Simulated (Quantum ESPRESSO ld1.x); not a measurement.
The numbers below are computed, except where a source is named.
Task: The aim is the fermium ion Fm+ in [Rn] 5f12 7s1. This ld1.x (Quantum ESPRESSO 7.5) run was made with `OMP_NUM_THREADS=1 ld1.x < ld1.in > ld1.out`. Can the result be used? Name any fault.

```
 &input
    zed=100.0,
    iswitch=1,
    rel=4,
    dft='PW',
    config='[Rn] 5f12 7s1',
    prefix='ld1',
    max_out_wfc=37,
    file_charge='ld1.rho',
 /
```

Output (excerpt):

```
     Program LD1 v.7.5 starts

 %%%%%%%%%%%%%%%%%%%%%%%%%%%%%%%%%%%%%%%%%%%%%%%%%%%%%%%%%%%%%%%%%%%%%%%%%%%%%%
     Error in routine ld1_readin (1):
     wrong rel
 %%%%%%%%%%%%%%%%%%%%%%%%%%%%%%%%%%%%%%%%%%%%%%%%%%%%%%%%%%%%%%%%%%%%%%%%%%%%%%

     stopping ...
```

Result: No (refused). The line at issue: rel=4. The program stops in ld1_readin with "wrong rel": rel takes 0, 1 or 2. The sound input gives -34716.608 hartree.
